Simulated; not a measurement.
Basis sets compared for Al(PH3)Me3 (C₃H₁₂AlP). Total charge 0; singlet. Geometry r2SCAN-D4/def2-SVP. The program on 4 threads of Intel Xeon 6975P-C on a shared host; times are rough, and most runs start from earlier orbitals.

Cartesian coordinates in Å:
```
Al 0.236 0.427 -0.048
C 1.290 0.356 1.627
C -1.347 1.616 -0.106
C 1.168 0.034 -1.752
P -1.010 -1.824 0.210
H -1.840 -2.044 1.342
H -0.270 -3.035 0.283
H -1.939 -2.232 -0.785
H 1.916 1.265 1.709
H 1.988 -0.498 1.677
H 0.670 0.332 2.541
H -1.016 2.666 -0.215
H -1.960 1.585 0.812
H -2.018 1.419 -0.961
H 0.485 -0.157 -2.598
H 1.867 -0.818 -1.689
H 1.780 0.908 -2.047
```

Binding counts from free atoms (Al doublet, C triplet, P quartet, H doublet) in the same basis, without a counterpoise term.

```json
{"level": "PBE-D4/def2-SVP", "functions": "138", "energy (Eh)": "-704.5840", "HOMO (eV)": "-5.69", "LUMO (eV)": "-0.70", "binding per atom (eV)": "3.55", "wall time": "0.8 s"}
{"level": "PBE0-D4/def2-SVP", "functions": "138", "energy (Eh)": "-704.6748", "HOMO (eV)": "-6.99", "LUMO (eV)": "0.19", "binding per atom (eV)": "3.53", "wall time": "0.95 s"}
```

Task: Estimate the rows for PBE-D4/def2-TZVP (with forces), PBE0-D4/def2-TZVP.

Result: 
| level | functions | energy (Eh) | HOMO (eV) | LUMO (eV) | binding per atom (eV) | wall time |
| --- | --- | --- | --- | --- | --- | --- |
| PBE-D4/def2-TZVP (with forces) | 239 | -704.9257 | -5.83 | -1.05 | 3.54 | 1.7 s |
| PBE0-D4/def2-TZVP | 239 | -705.0079 | -7.07 | -0.15 | 3.51 | 2.6 s |
